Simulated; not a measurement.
H4BGeN, SMILES `[BH2][Ge][NH2]` (charge 0, multiplicity 3).

Cartesian coordinates (Å):
SMILES: [BH2][Ge][NH2]
```xyz
7

B      1.6333    -0.2585    -0.0267
Ge    -0.2204    -0.9749     0.1255
N     -1.5994     0.1933     0.0308
H      2.5618    -0.9979     0.0303
H      1.6549     0.9300    -0.1712
H     -2.5651    -0.0770     0.1001
H     -1.4650     1.1849    -0.0888
```
Charge 0, spin multiplicity 3.

**Question.** Give the CASSCF energy and the corrected energy for SC-NEVPT2@CASSCF(2e,2o)/cc-pVTZ // PBE0-D3(BJ)/def2-TZVP.

**Answer.** 
```json
{
  "CASSCF energy": "-2156.8370 Ha",
  "corrected_energy": "-2157.3196 Ha"
}
```
